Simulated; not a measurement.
Basis-set extrapolation for `FC1=CB1` (PBE0-D4/def2-TZVP geometry, frozen core). Multiplicity 1, RHF reference.

|  | def2-TZVPP | def2-QZVPP |
| --- | --- | --- |
| HF | -201.032390 | -201.041133 |
| MP2 correlation | -0.639603 | -0.689407 |
| CCSD(T) correlation | -0.684744 | not run |

Energies in hartree. Use E(X) = E(∞) + A·exp(−7.88·√X) for Hartree–Fock and E(X) = E(∞) + B·X^(−2.97) for correlation, with X = 3 and 4, and add CCSD(T) minus MP2 of the smaller set to the MP2 limit.

What is the CCSD(T) energy at the basis-set limit?

HF limit: -201.041133 + (-0.008743) × 0.13774 = -201.04234. MP2 limit: -0.689407 + (-0.049804) × 0.74074 = -0.72630. Higher-order term: -0.684744 − (-0.639603) = -0.04514. Total: -201.81378 hartree, 253.7 kJ/mol below CCSD(T)/def2-TZVPP.

Wall-clock times of runs on this molecule (6 atoms): PBE0-D4/def2-TZVPP single point, 0.7 s; PBE0-D4/def2-TZVP vibrational analysis, 20 s. They ran on 2 threads of AMD EPYC 9R45. The hosts were shared, so the times are rough. The program was a development build.
